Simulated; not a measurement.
Input (wB97X-V/def2-TZVP):

Input:
```yaml
crystal:
  periodic: [false, false, false]
  atoms:
    - {symbol: S, position_ang: [0.00772624, -0.71426207, 0.01342400]}
    - {symbol: S, position_ang: [1.69691910, 0.37510159, -0.02943034]}
    - {symbol: S, position_ang: [-1.70464534, 0.33916048, 0.01600634]}
basis:
  gaussian:
    orbitals: def2-TZVP
hamiltonian:
  xc: {name: wB97X-V}
total_charge: -1
magnetization: {spin_polarized: true, initial_magnetization: 1}
relax: {f_tol: 0.003, max_steps: 100}
```

Output:

```
Functional definition: wB97X-V
integrals: 0.06 GiB planned
813 factors; their error is unknown
integrals: 0.09 GiB planned
156 factors; integrals over basis functions are off by at most 7.6e-6 eV
mean field: 0.72 GiB planned
mean field evaluation 1: about -32500.9022 eV, gradient 2.2e1 eV
mean field evaluation 2: about -32500.7241 eV, gradient 2.5e1 eV
mean field evaluation 4: about -32503.7033 eV, gradient 7.2e-1 eV
mean field evaluation 8: about -32503.7571 eV, gradient 9.0e-2 eV
mean field evaluation 16: about -32503.7572 eV, gradient 1.2e-4 eV
mean field -32503.75716427 eV, -1194.4910439489 hartree, gradient 1.5e-5 eV, S^2 0.757769; 1 other end points of the search recorded, 0 dependent functions left out
the calculation of the forces begins
reference -32503.75716301 eV, -1194.4910439029 hartree; 25, 24 occupied and 86, 87 virtual orbitals, 813 factors
relax step   1: F+E_penalty+E_count = -32503.75716427 eV  Δ(F+E_penalty+E_count) = +0.000e0 eV  max|allowed force component| = 6.818e-1 eV/Å  Δτ_max = 0.0000 Å  (56 SCF iters, accepted)
these checks for a lower state are left out or cut short: starts, cluster_reference, orbital_swaps, neighbouring_geometries, increment
integrals: 0.06 GiB planned
813 factors; their error is unknown
integrals: 0.09 GiB planned
156 factors; integrals over basis functions are off by at most 7.1e-6 eV
mean field: 0.72 GiB planned
mean field evaluation 32: about -32503.7803 eV, gradient 8.2e-6 eV
mean field -32503.78025887 eV, -1194.4918926598 hartree, gradient 8.2e-6 eV, S^2 0.757656; 0 other end points of the search recorded, 0 dependent functions left out
the calculation of the forces begins
reference -32503.78025763 eV, -1194.4918926143 hartree; 25, 24 occupied and 86, 87 virtual orbitals, 813 factors
relax step   2: F+E_penalty+E_count = -32503.78025887 eV  Δ(F+E_penalty+E_count) = -2.309e-2 eV  max|allowed force component| = 1.696e-1 eV/Å  Δτ_max = 0.0573 Å  (47 SCF iters, accepted)
these checks for a lower state are left out or cut short: starts, cluster_reference, orbital_swaps, neighbouring_geometries, increment
integrals: 0.06 GiB planned
813 factors; their error is unknown
integrals: 0.09 GiB planned
156 factors; integrals over basis functions are off by at most 7.3e-6 eV
mean field: 0.72 GiB planned
mean field -32503.78436055 eV, -1194.4920433938 hartree, gradient 2.3e-5 eV, S^2 0.757723; 0 other end points of the search recorded, 0 dependent functions left out
the calculation of the forces begins
reference -32503.78435931 eV, -1194.4920433482 hartree; 25, 24 occupied and 86, 87 virtual orbitals, 813 factors
relax step   3: F+E_penalty+E_count = -32503.78436055 eV  Δ(F+E_penalty+E_count) = -4.102e-3 eV  max|allowed force component| = 6.118e-3 eV/Å  Δτ_max = 0.0222 Å  (45 SCF iters, accepted)
these checks for a lower state are left out or cut short: starts, cluster_reference, orbital_swaps, neighbouring_geometries, increment
integrals: 0.06 GiB planned
813 factors; their error is unknown
integrals: 0.09 GiB planned
156 factors; integrals over basis functions are off by at most 7.3e-6 eV
mean field: 0.72 GiB planned
mean field -32503.78436572 eV, -1194.4920435839 hartree, gradient 4.0e-5 eV, S^2 0.757721; 0 other end points of the search recorded, 0 dependent functions left out
the calculation of the forces begins
reference -32503.78436448 eV, -1194.4920435383 hartree; 25, 24 occupied and 86, 87 virtual orbitals, 813 factors
relax step   4: F+E_penalty+E_count = -32503.78436572 eV  Δ(F+E_penalty+E_count) = -5.173e-6 eV  max|allowed force component| = 9.445e-5 eV/Å  Δτ_max = 0.0007 Å  (35 SCF iters, accepted)
integrals: 0.06 GiB planned
813 factors; their error is unknown
integrals: 0.09 GiB planned
156 factors; integrals over basis functions are off by at most 7.3e-6 eV
mean field: 0.72 GiB planned
mean field evaluation 64: about -32503.7844 eV, gradient 5.2e-5 eV
mean field -32503.78436572 eV, -1194.4920435839 hartree, gradient 4.0e-5 eV, S^2 0.757721; 1 other end points of the search recorded, 0 dependent functions left out
the calculation of the forces begins
reference -32503.78436448 eV, -1194.4920435383 hartree; 25, 24 occupied and 86, 87 virtual orbitals, 813 factors
Total energy: -32503.78436448 eV, -1194.4920435383 hartree
Atom 0 at     0.007693    -0.711168     0.013366 Å, force     0.000000    -0.000016     0.000000 eV/Å
Atom 1 at     1.660100     0.373165    -0.028909 Å, force    -0.000094     0.000007     0.000001 eV/Å
Atom 2 at    -1.667793     0.338003     0.015543 Å, force     0.000094     0.000009    -0.000001 eV/Å
Dipole moment:     0.002643    -0.244344     0.004592 e Å
```
